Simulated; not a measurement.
Computed with an electronic-structure code on PBE0-D4/def2-TZVP structures; ΔE is electronic, products minus reactants. CBS: MP2 limit from def2 TZ/QZ plus the TZ coupled-cluster correction, frozen cores. This one scheme is used for every species. Functionals use def2-TZVPP. B3LYP here is the variant with VWN-RPA as its local correlation; programs differ in this. For Se outer-core shells are correlated without core-valence functions, which leaves a few kJ/mol of doubt a bond. Scalar relativity is left out up to krypton. Each species was taken in one conformer, which may not be the lowest.

Consider the redistribution: `N[SiH2]C=[Se]` + `OCBCl` → `[SiH3]C=[Se]` + `NB(Cl)CO`.

```
             level  ΔE (kcal/mol)  difference from CCSD(T)/CBS
            PBE-D4          -19.0                         -0.7
         r2SCAN-D4          -18.4                         -0.1
           PBE0-D4          -18.9                         -0.6
          B3LYP-D4          -18.9                         -0.6
           ωB97X-V          -18.8                         -0.5
           ωB97M-V          -18.8                         -0.5
               PBE          -19.2                         -0.9
              PBE0          -19.2                         -0.9
             B3LYP          -19.4                         -1.1
     HF/def2-TZVPP          -19.0                         -0.7
    MP2/def2-TZVPP          -19.0                         -0.7
   CCSD/def2-TZVPP          -19.4                         -1.1
     HF/def2-QZVPP          -18.6                         -0.3
    MP2/def2-QZVPP          -18.2                          0.1
SCS-MP2/def2-QZVPP          -18.6                         -0.3
     MP2/CBS(def2)          -17.9                          0.4
       CCSD(T)/CBS          -18.3                            0
```

Largest T1 diagnostic among the species: 0.014.

CCSD(T)/CBS has its own doubt, a few kJ/mol and more with outer-core shells, so smaller differences from it don't rank the levels.

Wall times of runs on species here (7 to 10 atoms): PBE-D4/def2-TZVPP single point (4 runs), 2.6 to 3.8 s each on 2 to 4 threads; wB97X-V/def2-TZVPP single point (4 runs), 7.5 to 12 s each on 2 to 4 threads; CCSD(T)/def2-QZVPP single point, 23 s on one NVIDIA H100 GPU, with 2 threads; PBE0-D4/def2-TZVP vibrational analysis (2 runs), 99 s to 2.1 min each on 2 threads. They ran on various AMD EPYC, Arm Neoverse and Intel Xeon processors. The hosts and some GPUs were shared with other jobs. The program was a development build.
